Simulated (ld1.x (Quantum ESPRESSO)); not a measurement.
# iron (Fe): TM pseudisation with LDA (PZ), scalar-relativistic reference atom.

```
Element                 : iron (Fe)
Generator               : ld1.x (Quantum ESPRESSO) 7.5
Type                    : norm-conserving Troullier–Martins (Kleinman–Bylander form)
Functional              : LDA (PZ)
Relativity              : scalar-relativistic
Frozen core             : [Ne]
Valence charge          : 16
Reference configuration : 3s2 3p6 3d6.5 4s1.5 4p0
Partial waves           : 3s (bound): rc 1.20 bohr; 3p (bound): rc 1.05 bohr; 3d (bound): rc 0.95 bohr
Local potential         : all-electron potential smoothed inside 0.80 bohr (lloc = -1)
Core correction         : Bessel-smoothed model core, default radius (core density twice the valence density)
```

Occupied shells without a wave of their own: 4s. They enter only through the test configuration that unscreens the potential, and ld1.x also counts them in the model core charge.

All-electron outer shells of the reference configuration (LDA (PZ), scalar-relativistic, ld1.x):

```csv
shell,level (eV),outermost node (bohr),outermost maximum (bohr)
2s,-815.13,0.08,0.22
2p,-695.26,–,0.18
3s,-91.06,0.33,0.70
3p,-57.55,0.30,0.72
3d,-5.73,–,0.72
4s,-4.95,1.01,2.44
4p,-1.18,1.11,3.46
```

Question: Estimate the cutoffs (Ry, on a coarse ladder) from which the occupation-weighted sum of valence levels, in a spherical-Bessel basis at the reference potential, stays within 10 and 1 mRy of its value at 400 Ry.

Answer: 200 Ry and 260 Ry.

Question: What does a ghost test show?

Answer: No extra level below or beside the all-electron valence levels (s, p, d, f tested).

Question: Which valence shell sets the plane-wave cutoff?

Answer: 3d: its level needs 230 Ry to come within 1 mRy, against 140 Ry for 4s.

Question: Tests: 3s2 3p6 3d6 4s2 4p0; 3s2 3p6 3d6 4s1 4p0; 3s2 3p6 3d6 4s0 4p0; 3s2 3p6 3d5 4s2 4p0; 3s2 3p6 3d6 4s1.5 4p0; 3s2 3p6 3d6 4s0 4p1; 3s2 3p6 3d5 4s2 4p1. Which has the largest error in its energy relative to the reference configuration, and how large is it?

Answer: 3s2 3p6 3d6 4s0 4p0, with -1904 meV (all-electron minus pseudo) on +26.22 eV.

ld1.x takes every shell without a wave as core, so the model core holds the 4s electrons as well and exchange and correlation see them twice. This cancels in the reference configuration, but the file is broken for other ones, and its errors say nothing about a proper core correction.

Timing: the run behind this took 1.4 s (wall time) on one thread (processor not recorded).
